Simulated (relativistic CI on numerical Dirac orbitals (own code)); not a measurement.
Inner-shell lines of Bi LXIX

These numbers are calculated, not measured: Dirac-Coulomb-Breit CI, orbitals from a KLI potential per configuration, a model potential for QED, unscaled Slater integrals (own radial code, finite nucleus).

Configurations in the expansion (outside the closed core 1s2 2s2): 2p6 3s2 3p3, 2p5 3s2 3p3 3d, 2p5 3s2 3p3 4s, 2p5 3s2 3p3 4d, 2p6 3s 3p4, 2p5 3s 3p4 4s. Levels of other configurations are missing.

The table holds the strongest lines. The upper levels have an inner-shell vacancy. Auger decay, open to those above the ionisation limit, is not computed, and radiative decays to configurations outside the model are missing too. Absolute energies can be off by a few tenths of a per cent, so close lines can change order. LS names give the leading component, which can be well under half, for lower levels too. Brackets number the levels in order of energy.

```tsv
E (eV)	Upper	Lower	A (s⁻¹)	gA (s⁻¹)
11483.6	2p5 3s2 3p3 3d 4P_5/2 [90]	2p6 3s2 3p3 4S°_3/2 [2]	1.56e+15	9.34e+15
11498.4	2p5 3s2 3p3 3d 2D_5/2 [139]	2p6 3s2 3p3 2P°_3/2 [8]	2.75e+15	1.65e+16
11501.2	2p5 3s2 3p3 3d 2D_5/2 [37]	2p6 3s2 3p3 2P°_3/2 [1]	2.68e+15	1.61e+16
11502.2	2p5 3s2 3p3 3d 2F_7/2 [105]	2p6 3s2 3p3 2D°_5/2 [3]	1.93e+15	1.55e+16
11505.4	2p5 3s2 3p3 3d 2P_3/2 [38]	2p6 3s2 3p3 2P°_3/2 [1]	4.03e+15	1.61e+16
11505.8	2p5 3s2 3p3 3d 2P_1/2 [112]	2p6 3s2 3p3 2P°_1/2 [4]	4.16e+15	8.31e+15
11506.9	2p5 3s2 3p3 3d 4P_5/2 [102]	2p6 3s2 3p3 4S°_3/2 [2]	1.42e+15	8.54e+15
11509.1	2p5 3s2 3p3 3d 2D_3/2 [113]	2p6 3s2 3p3 2P°_1/2 [4]	3.87e+15	1.55e+16
11513.6	2p5 3s2 3p3 3d 2D_5/2 [109]	2p6 3s2 3p3 2D°_5/2 [3]	3.57e+15	2.14e+16
11516.1	2p5 3s2 3p3 3d 4P_3/2 [104]	2p6 3s2 3p3 4S°_3/2 [2]	3.45e+15	1.38e+16
11516.8	2p5 3s2 3p3 3d 2P_3/2 [111]	2p6 3s2 3p3 2D°_5/2 [3]	3.69e+15	1.48e+16
11517.1	2p5 3s2 3p3 3d 2P_3/2 [140]	2p6 3s2 3p3 2P°_3/2 [8]	4.14e+15	1.65e+16
11532.7	2p5 3s2 3p3 3d 2D_5/2 [144]	2p6 3s2 3p3 2P°_3/2 [8]	1.45e+15	8.73e+15
11535.5	2p5 3s2 3p3 3d 2F_7/2 [115]	2p6 3s2 3p3 2D°_5/2 [3]	1.13e+15	9.00e+15
13678.7	2p5 3s2 3p3 3d 2F_7/2 [169]	2p6 3s2 3p3 2D°_5/2 [3]	1.97e+15	1.58e+16
13681.4	2p5 3s2 3p3 3d 4P_3/2 [167]	2p6 3s2 3p3 4S°_3/2 [2]	2.13e+15	8.53e+15
13682.7	2p5 3s2 3p3 3d 2D_3/2 [149]	2p6 3s2 3p3 2P°_3/2 [1]	2.53e+15	1.01e+16
13687.4	2p5 3s2 3p3 3d 2D_5/2 [150]	2p6 3s2 3p3 2P°_3/2 [1]	2.63e+15	1.58e+16
13703.6	2p5 3s2 3p3 3d 2D_5/2 [240]	2p6 3s2 3p3 2P°_3/2 [8]	2.65e+15	1.59e+16
13705.8	2p5 3s2 3p3 3d 2D_3/2 [241]	2p6 3s2 3p3 2P°_3/2 [8]	2.62e+15	1.05e+16
```

Run time: the calculation behind this took 0.71 s of wall time on one thread (processor not recorded).
